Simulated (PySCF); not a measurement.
Cl$_{2}$Sr, singlet, geometry from GFN2-xTB (such geometries of metal compounds can be far from the true shape) (core potentials on Sr).

PySCF was given this input:
```python
from pyscf import gto, scf, dft

mol = gto.Mole()
mol.atom = '''
    Sr    0.29122395   -0.61094818    0.12088586
    Cl    1.08031446    1.07365832   -1.54654975
    Cl   -1.73128564    0.29199055    1.27633429
'''
mol.basis = 'def2-svp'
mol.ecp = {'Sr': 'def2-svp'}
mol.verbose = 3
mol.build()

mf = dft.RKS(mol)
mf.xc = 'blyp'
mf.kernel()
```

Problem. What is the computed number of basis functions (BLYP/def2-SVP run with PySCF)?

Solution. 59

Problem. Give the dipole moment at the level BLYP/def2-SVP.

Solution. 7.67 D

Problem. Estimate the nuclear repulsion energy that BLYP/def2-SVP returns for this input.

Solution. 109.6872 Eh

Problem. Give the total energy at the level BLYP/def2-SVP.

Solution. -950.9387 Eh

Problem. What is the computed HOMO-LUMO gap (BLYP/def2-SVP)?

Solution. 3.39 eV
